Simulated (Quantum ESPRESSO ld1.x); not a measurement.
U75+, configuration [Ne] 3s2 3p5. All-electron calculation, scalar-relativistic Kohn-Sham, LDA (Slater exchange, Perdew-Zunger correlation), spin-polarised, spherical densities, point nucleus; open shells are filled with parallel spins first. Program: ld1.x of Quantum ESPRESSO 7.5.

Unscreened Slater integrals over Kohn-Sham orbitals (hartree). They are taken over the spin-up orbitals. Empty in this configuration: 3d, 4s.

| integral | value |
|---|---|
| F0(4s,4s) | 3.4101 |
| F0(4s,3d) | 4.2441 |
| G2(4s,3d) | 0.42413 |
| F0(4s,3p) | 4.1555 |
| G1(4s,3p) | 0.44840 |
| F0(4s,3s) | 4.1628 |
| G0(4s,3s) | 0.34695 |
| F0(3d,3d) | 7.2030 |
| F2(3d,3d) | 3.7417 |
| F4(3d,3d) | 2.4253 |
| F0(3d,3p) | 6.6809 |
| F2(3d,3p) | 3.1962 |
| G1(3d,3p) | 3.3554 |
| G3(3d,3p) | 2.2666 |
| F0(3d,3s) | 6.7223 |
| G2(3d,3s) | 2.7354 |
| F0(3p,3p) | 6.3908 |
| F2(3p,3p) | 3.1741 |
| F0(3p,3s) | 6.4101 |
| G1(3p,3s) | 4.1653 |
| F0(3s,3s) | 6.4457 |

Derived for the open shells (J is the average intra-shell exchange parameter used in DFT+U). 3p: J = F2/5 = 0.6348 hartree.

Run time: the calculation behind this needed 0.63 s on one thread (processor not recorded).
